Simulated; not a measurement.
**1,2-elimination**

Start structure (CH8SSi2, singlet), relaxed at PBE0-D4/def2-TZVP:

```xyz
12
angstrom
Si 0.0617 0.0725 -0.5985
C 0.6049 1.5513 0.4112
S 1.7284 -1.1348 -1.2138
H 2.2879 -0.1883 -1.9874
H -0.6722 0.5492 -1.8050
Si -1.3110 -1.3729 0.6286
H 1.1409 1.2323 1.3073
H -0.2624 2.1437 0.7155
H 1.2679 2.1937 -0.1734
H -2.4878 -0.6209 1.1459
H -0.5639 -1.9311 1.7884
H -1.7944 -2.4947 -0.2188
```

The step: CH₈SSi₂ ([CH3][SiH]([SiH3])[SH]) → Si₂H₄S ([SiH3][SiH][S]) + CH₄; bonds formed: C2–H4; bonds broken: Si1–C2, S3–H4. Program: an electronic-structure code. Basis: def2-TZVPP and def2-QZVPP. Cores are frozen in the correlated methods. Extrapolation: Hartree–Fock as exp(−7.88 √X), correlation as X^−2.97. Energies below are by CCSD(T) at an estimated basis limit (MP2 extrapolated from triple and quadruple zeta, plus CCSD(T) − MP2 in triple zeta).

Problem. What are the electronic barrier and the energy of the step, from the start structure to the end structure? (Judge from chemistry; the value comes from the calculation.)

Solution. By the calculation: Barrier 55.83 kcal/mol; step energy 22.79 kcal/mol (uphill); reverse barrier, their difference, 33.04 kcal/mol. Barrier and step energy count from the start structure, the reverse barrier from the end structure.

The saddle point: One imaginary mode of 1265i cm⁻¹.
| pair | start (Å) | saddle (Å) | end (Å) |
| --- | --- | --- | --- |
| C2–H4 | 3.41 | 1.35 | 1.09 |
| Si1–C2 | 1.87 | 2.10 | 3.41 |
| S3–H4 | 1.34 | 1.84 | 3.56 |

Zero-point energy (harmonic, PBE0-D4): ZPE is 50.14 kcal/mol at the start and 48.54 kcal/mol at the saddle, so the barrier goes from 55.83 to 54.24 kcal/mol.

T1 diagnostic: at most 0.017.

Labels in which every atom is bracketed show which atoms are joined, not bond orders.

For scale, one of the runs: CCSD(T)/def2-TZVPP, 269 basis functions, launched by `dft run in.yaml --threads 4 --pin off --events-out ev --progress --plain --max-ram 9574MiB`. Time: 2 min of wall clock on 4 CPU threads of an Arm Neoverse V2; the host was shared. Peak host memory: 6.2 GiB.
